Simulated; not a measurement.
Born–Oppenheimer molecular dynamics of AlCl$_{3}$H$_{3}$N (8 atoms, charge 0, multiplicity 1). It starts from a rough guess of a transition structure, not a stationary point.

All numbers below come from UKS PBE/6-31G.

```
ensemble                      : NVE (velocity Verlet)
time step                     : 0.5 fs
steps asked                   : 150
starting velocities drawn for : 100 K
seed                          : 641672
```

Frames 2.5 fs apart, positions in Å.

Velocities at 15 fs (Å/ps):

```
Al 19.30 2.75 8.16
N 4.25 7.27 -1.04
Cl -1.58 -3.64 -9.22
Cl -6.99 1.74 5.14
H -72.77 -77.80 -18.07
Cl -3.92 -0.94 -0.16
H -31.10 -1.43 -21.98
H -32.83 4.14 -14.59
```

```xyz
8
Properties=species:S:1:pos:R:3 time_fs=15 energy_less_start_eV=-1.719 T=2307
Al -0.743 0.532 -0.522
N 0.472 -0.888 0.450
Cl -0.844 0.097 -2.653
Cl -2.425 1.053 0.765
H 1.353 -0.278 0.683
Cl 1.158 1.905 0.057
H -0.042 -1.315 1.281
H 0.707 -1.687 -0.222
8
Properties=species:S:1:pos:R:3 time_fs=17.5 energy_less_start_eV=-1.248 T=1722
Al -0.693 0.540 -0.501
N 0.476 -0.877 0.444
Cl -0.848 0.088 -2.676
Cl -2.442 1.057 0.777
H 1.214 -0.449 0.660
Cl 1.148 1.903 0.056
H -0.089 -1.296 1.207
H 0.626 -1.647 -0.234
8
Properties=species:S:1:pos:R:3 time_fs=20 energy_less_start_eV=-1.746 T=2344
Al -0.640 0.550 -0.478
N 0.450 -0.883 0.429
Cl -0.853 0.079 -2.698
Cl -2.460 1.061 0.790
H 1.399 -0.436 0.752
Cl 1.137 1.901 0.055
H -0.105 -1.256 1.151
H 0.567 -1.597 -0.244
8
Properties=species:S:1:pos:R:3 time_fs=22.5 energy_less_start_eV=-1.227 T=1682
Al -0.587 0.562 -0.456
N 0.424 -0.886 0.411
Cl -0.857 0.069 -2.719
Cl -2.476 1.064 0.801
H 1.520 -0.441 0.826
Cl 1.125 1.899 0.053
H -0.151 -1.247 1.196
H 0.552 -1.618 -0.314
8
Properties=species:S:1:pos:R:3 time_fs=25 energy_less_start_eV=-1.448 T=1963
Al -0.535 0.577 -0.436
N 0.411 -0.887 0.399
Cl -0.861 0.060 -2.738
Cl -2.491 1.066 0.812
H 1.408 -0.533 0.808
Cl 1.113 1.899 0.051
H -0.173 -1.248 1.247
H 0.561 -1.650 -0.362
8
Properties=species:S:1:pos:R:3 time_fs=27.5 energy_less_start_eV=-1.002 T=1395
Al -0.488 0.594 -0.417
N 0.400 -0.896 0.391
Cl -0.864 0.051 -2.754
Cl -2.504 1.067 0.821
H 1.191 -0.659 0.735
Cl 1.103 1.901 0.049
H -0.138 -1.241 1.214
H 0.563 -1.635 -0.322
8
Properties=species:S:1:pos:R:3 time_fs=30 energy_less_start_eV=-1.176 T=1605
Al -0.448 0.612 -0.403
N 0.369 -0.919 0.378
Cl -0.867 0.042 -2.767
Cl -2.515 1.068 0.829
H 1.302 -0.668 0.780
Cl 1.095 1.905 0.047
H -0.120 -1.256 1.153
H 0.547 -1.630 -0.267
8
Properties=species:S:1:pos:R:3 time_fs=32.5 energy_less_start_eV=-0.622 T=900
Al -0.417 0.630 -0.392
N 0.343 -0.941 0.367
Cl -0.870 0.034 -2.777
Cl -2.522 1.067 0.835
H 1.454 -0.641 0.827
Cl 1.091 1.912 0.045
H -0.190 -1.326 1.174
H 0.533 -1.723 -0.295
8
Properties=species:S:1:pos:R:3 time_fs=35 energy_less_start_eV=-0.614 T=891
Al -0.397 0.645 -0.387
N 0.334 -0.966 0.365
Cl -0.871 0.027 -2.783
Cl -2.528 1.066 0.840
H 1.389 -0.664 0.783
Cl 1.090 1.924 0.045
H -0.264 -1.392 1.190
H 0.508 -1.806 -0.326
8
Properties=species:S:1:pos:R:3 time_fs=37.5 energy_less_start_eV=-0.795 T=1114
Al -0.389 0.658 -0.386
N 0.334 -1.003 0.371
Cl -0.872 0.020 -2.786
Cl -2.530 1.064 0.843
H 1.167 -0.739 0.688
Cl 1.095 1.940 0.046
H -0.274 -1.403 1.125
H 0.462 -1.794 -0.299
8
Properties=species:S:1:pos:R:3 time_fs=40 energy_less_start_eV=-0.939 T=1298
Al -0.393 0.666 -0.391
N 0.317 -1.052 0.371
Cl -0.872 0.014 -2.786
Cl -2.529 1.061 0.845
H 1.194 -0.750 0.707
Cl 1.104 1.960 0.049
H -0.272 -1.385 1.057
H 0.409 -1.755 -0.286
8
Properties=species:S:1:pos:R:3 time_fs=42.5 energy_less_start_eV=-0.942 T=1310
Al -0.407 0.670 -0.399
N 0.295 -1.094 0.366
Cl -0.871 0.009 -2.782
Cl -2.525 1.057 0.845
H 1.356 -0.741 0.794
Cl 1.118 1.984 0.052
H -0.354 -1.403 1.114
H 0.378 -1.807 -0.386
```

Of the whole run (75 fs, mean temperature of the second half 1544 K): The conserved energy stayed within 2 meV per atom of its start (net change 0.21 meV per atom), so the integration is sound. The kinetic energy rose, since the run started high on the potential surface and went downhill. A run of 0.075 ps of so small a system gives no equilibrium averages. The orbitals were unrestricted but ended closed-shell. Limits of this set-up: no polarisation functions.

Time of the run: 14 min on 1 thread of Arm Neoverse V1 (shared host), peak memory 0.14 GiB.
